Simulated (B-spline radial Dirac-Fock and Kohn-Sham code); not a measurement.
## Total and shell-resolved photoionisation of Lr

System: atomic lawrencium, configuration [Rn] 5f14 7s2 7p1.

Input of the calculation (task.json; shells as n, l, electrons):

```json
{"items": [{
  "Z": 103,
  "q": 0,
  "cfg": [[1, 0, 2], [2, 0, 2], [2, 1, 6], [3, 0, 2], [3, 1, 6], [3, 2, 10], [4, 0, 2], [4, 1, 6], [4, 2, 10], [4, 3, 14], [5, 0, 2], [5, 1, 6], [5, 2, 10], [5, 3, 14], [6, 0, 2], [6, 1, 6], [7, 0, 2], [7, 1, 1]],
  "A": 266,
  "rrms": 5.9465,
  "do": ["binding", "quiet", "photo"],
  "hv": [34.4, 77.6, 216.0, 286.0, 317.0, 1480.0, 2110.0, 3660.0, 4400.0, 4600.0, 9730.0, 10400.0, 10900.0, 12600.0, 13700.0, 30900.0, 38600.0, 45500.0, 67600.0, 75700.0, 89300.0, 109000.0, 125000.0, 144000.0]
}]}
```

Command: `python xray_run.py task.json out`

Model: Dirac-Hartree-Slater photoionisation with all multipoles and Dirac-Fock thresholds. Program: an atomic code on a B-spline grid.

Computed thresholds (eV): K 152964.5, L1 30099.5, L2 29110.2, L3 22365.3, M1 7942.1, M2 7489.0, M3 5877.8, M4 5185.8, M5 4886.9, N1 2192.6, N2 1980.2, N3 1533.5, N4 1202.5, N5 1124.6, N6 687.6, N7 666.1, O1 527.3, O2 436.7, O3 320.4, O4 187.1, O5 169.8, O6 19.71, O7 17.15, P1 82.62, P2 52.44, P3 32.97, Q1 7.99, Q2 4.39, Q3 3.42.

| photon energy (eV) | total (b) | K (%) | L (%) | M (%) | N (%) | O (%) | P (%) | Q (%) |
| --- | --- | --- | --- | --- | --- | --- | --- | --- |
| 77.6 | 2.315e+07 | – | – | – | – | 89.1 | 10.7 | 0.2 |
| 216 | 2.663e+06 | – | – | – | – | 92.0 | 7.7 | 0.2 |
| 286 | 671600 | – | – | – | – | 81.4 | 18.1 | 0.6 |
| 317 | 601300 | – | – | – | – | 82.5 | 17.0 | 0.5 |
| 1480 | 2.004e+06 | – | – | – | 84.2 | 15.2 | 0.6 | 0.0 |
| 2110 | 1.041e+06 | – | – | – | 84.1 | 15.3 | 0.6 | 0.0 |
| 3660 | 310200 | – | – | – | 82.6 | 16.5 | 0.9 | 0.0 |
| 4400 | 201500 | – | – | – | 82.0 | 17.0 | 1.0 | 0.0 |
| 4600 | 181400 | – | – | – | 81.8 | 17.1 | 1.0 | 0.0 |
| 9730 | 112200 | – | – | 73.8 | 20.9 | 4.9 | 0.4 | 0.0 |
| 10400 | 95000 | – | – | 73.8 | 20.8 | 4.9 | 0.4 | 0.0 |
| 10900 | 84460 | – | – | 73.8 | 20.8 | 4.9 | 0.5 | 0.0 |
| 12600 | 58640 | – | – | 73.7 | 20.8 | 5.0 | 0.5 | 0.0 |
| 13700 | 47470 | – | – | 73.6 | 20.8 | 5.1 | 0.5 | 0.0 |
| 30900 | 21810 | – | 72.9 | 19.8 | 5.6 | 1.4 | 0.2 | 0.0 |
| 38600 | 12510 | – | 73.5 | 19.4 | 5.4 | 1.4 | 0.2 | 0.0 |
| 45500 | 8241 | – | 73.8 | 19.2 | 5.4 | 1.4 | 0.2 | 0.0 |
| 67600 | 2963 | – | 74.3 | 18.8 | 5.3 | 1.4 | 0.2 | 0.0 |
| 75700 | 2204 | – | 74.4 | 18.7 | 5.3 | 1.4 | 0.2 | 0.0 |
| 89300 | 1429 | – | 74.5 | 18.6 | 5.2 | 1.4 | 0.2 | 0.0 |
| 109000 | 845.0 | – | 74.5 | 18.6 | 5.2 | 1.4 | 0.2 | 0.0 |
| 125000 | 589.0 | – | 74.6 | 18.5 | 5.2 | 1.4 | 0.2 | 0.0 |
| 144000 | 405.8 | – | 74.6 | 18.5 | 5.2 | 1.4 | 0.2 | 0.0 |

Run: 6.3 s of CPU time on 1 thread of AMD EPYC 9R45 96-Core Processor (shared host), peak memory 0.52 GiB.
